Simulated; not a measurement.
Reactions of C2H8SeSi (`[SiH3]CC[SeH]`).

Program: an electronic-structure code. Geometries: PBE0-D4/def2-TZVP. ΔE: electronic, gas phase. CCSD(T)/CBS adds triple-zeta CCSD(T) − MP2 to the extrapolated MP2 energy (def2 sets, frozen cores). This one scheme is used for every species, atoms too. No spin–orbit coupling; open shells (•) take unrestricted orbitals. Spin–orbit coupling would lower the free atoms: a little for C, Si; clearly for Se. For As, Se outer-core shells are correlated without core-valence functions, so the limit isn't a true one: a few kJ/mol of doubt a bond, and 10 to 20 or more in all where bonds break to atoms. Scalar relativity is left out up to krypton. Each species was taken in one conformer, which may not be the lowest.

Order these by ΔE at CCSD(T)/CBS, lowest first. (Best estimate.)
A. `[SiH3]CC[SeH]` → `CC[SeH]` + `[SiH2]`
B. `[SiH3]CC[SeH]` → 2 C• + 8 H• + Se• + Si•
C. `[SiH3]CC[SeH]` + `N[SiH2]F` → `F[SiH2]NC[SiH3]` + `C[SeH]`
D. `[SiH3]CC[SeH]` + H–F → `FCC[SiH3]` + H₂Se
E. `[SiH3]CC[SeH]` + `[AsH3]` → `[SiH3]CC[AsH2]` + H₂Se
F. `[SiH3]CC[SeH]` + `NC[SiH3]` → `NC([SiH3])[SeH]` + `CC[SiH3]`
G. `[SiH3]CC[SeH]` + `BOCO` → `OCOB[SeH]` + `CC[SiH3]`
H. `[SiH3]CC[SeH]` + H₂ → `CC[SeH]` + SiH₄

G (-105.0 kJ/mol), H (-28.8 kJ/mol), E (-11.7 kJ/mol), F (0.0 kJ/mol), D (+41.6 kJ/mol), C (+55.4 kJ/mol), A (+227.2 kJ/mol), B (+4028.2 kJ/mol).

Largest T1 diagnostic: 0.014, for `[SiH2]`.

Wall-clock times of runs on species here (2 to 13 atoms): PBE0-D4/def2-TZVP relaxation (18 runs), 0.15 to 51 s each on 2 to 4 threads; PBE0-D4/def2-TZVP vibrational analysis (13 runs), 0.15 s to 3.3 min each on 2 threads. They ran on various AMD EPYC, Arm Neoverse and Intel Xeon processors (where recorded). Some hosts were shared, and the program was a development build.
